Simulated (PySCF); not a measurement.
Bonds: Ga1-As2, Ga1-C15, Ga1-C22, Ga1-C29, As2-C3, As2-C4, As2-C5, C15-C16, C22-C23, C29-C30. C3 carries H6, H7, H8; C4 carries H9, H10, H11; C5 carries H12, H13, H14; C15 carries H17, H18; C16 carries H19, H20, H21; C22 carries H24, H25; C23 carries H26, H27, H28; C29 carries H31, H32; C30 carries H33, H34, H35.

Geometry: PBE0-D3(BJ)/def2-SVP; GIAO shifts from PySCF 2.14.0 with density-fitted response routines, gas phase, non-relativistic, averaged over equivalent atoms.

At PBE/pcSseg-1 (pcSseg-2 on Ga) (377 basis functions, 7.5 min wall time (13 min CPU) on 2 threads of an Intel Xeon, shared host):
| atoms | δ (ppm) |
| --- | --- |
| Ga1 | 468.3 |
| As2 | 545.7 |
| C16/C23/C30 | 16.1 |
| C3/C4/C5 | 14.2 |
| C15/C22/C29 | 4.3 |
| H19/H20/H21/H26/H27/H28/H33/H34/H35 | 1.13 |
| H6/H7/H8/H9/H10/H11/H12/H13/H14 | 1.12 |
| H17/H18/H24/H25/H31/H32 | 0.40 |

δ = σ(ref) − σ, references computed at the same level: 71Ga (σref 1747.17) vs [Ga(H2O)6]3+; 75As (σref 1871.14) against AsH3; 13C (σref 180.03) and 1H (σref 31.20) vs TMS.

Estimate the result of repeating the calculation with PBE0/pcSseg-1 (pcSseg-2 on Ga).

## Answers


```csv
atoms,δ at PBE0/pcSseg-1 (pcSseg-2 on Ga),change
Ga1,459.3,-9.0
As2,503.2,-42.5
C16/C23/C30,15.2,-0.9
C3/C4/C5,12.3,-1.9
C15/C22/C29,1.5,-2.8
H19/H20/H21/H26/H27/H28/H33/H34/H35,1.04,-0.09
H6/H7/H8/H9/H10/H11/H12/H13/H14,1.09,-0.03
H17/H18/H24/H25/H31/H32,0.20,-0.20
```

δ = σ(ref) − σ, references computed at the same level: 71Ga (σref 1817.03) vs [Ga(H2O)6]3+; AsH3 for 75As (σref 1910.42); 13C (σref 184.41), 1H (σref 31.27) against TMS.

The largest change is at As2 (arsenic bonded to 3 C, Ga). Cost: 377 basis functions, 6.1 min wall time (12 min CPU) on 2 threads of an Intel Xeon, shared host. The order of the carbon signals is the same at both levels.

Relativistic effects, spin–orbit coupling among them, are left out; they matter for As, Ga and for the light atoms bonded to it.
